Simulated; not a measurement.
All-electron atom: Cs in [Xe] 7s1 (not the ground configuration). Method: scalar-relativistic Kohn-Sham, r2SCAN, spin-polarised, spherical densities, finite nucleus; open shells are filled with parallel spins first (spin-orbit coupling, left out, can overturn this in heavy ions); meta-GGA in the generalised Kohn-Sham scheme; Fermi nuclear charge, rms radius 4.8041 fm; computed with a radial shooting solver on a logarithmic mesh with Libxc functionals.

Normalised radial functions P(r) = r R(r), r in bohr:

r	5p down	7s up
0.0018	0.0014	0.0065
0.002518	0.0025	0.0085
0.003524	0.0045	0.0108
0.004971	0.0082	0.0135
0.006956	0.0145	0.0162
0.009733	0.0252	0.0181
0.01373	0.0433	0.0183
0.01921	0.0702	0.0150
0.02688	0.1069	0.0068
0.03762	0.1475	-0.0067
0.05307	0.1740	-0.0223
0.07426	0.1505	-0.0300
0.1039	0.0443	-0.0183
0.1466	-0.1333	0.0149
0.2051	-0.2541	0.0428
0.287	-0.1541	0.0266
0.4049	0.1745	-0.0346
0.5665	0.3948	-0.0647
0.7928	0.1725	-0.0040
1.118	-0.3809	0.0902
1.565	-0.7653	0.0922
2.19	-0.7222	-0.0252
3.089	-0.4033	-0.1613
4.322	-0.1337	-0.1892
6.048	-0.0235	-0.0590
8.532	-0.0018	0.1785
11.94	0.0000	0.3407
16.71	0.0000	0.2385
23.57	0.0000	0.0576
32.98	0.0000	0.0049

5p down: eigenvalue -16.552 eV, 3 radial nodes at r = 0.114, 0.342, 0.890 bohr, <r> = 2.07 bohr, 90 % of the charge inside 3.04 bohr. 7s up: eigenvalue -1.026 eV, 6 radial nodes at r = 0.0323, 0.128, 0.338, 0.804, 2.07, 6.64 bohr, <r> = 12.7 bohr, 90 % of the charge inside 17.7 bohr.

Cost: the calculation behind this took 0.52 s on one thread (processor not recorded).
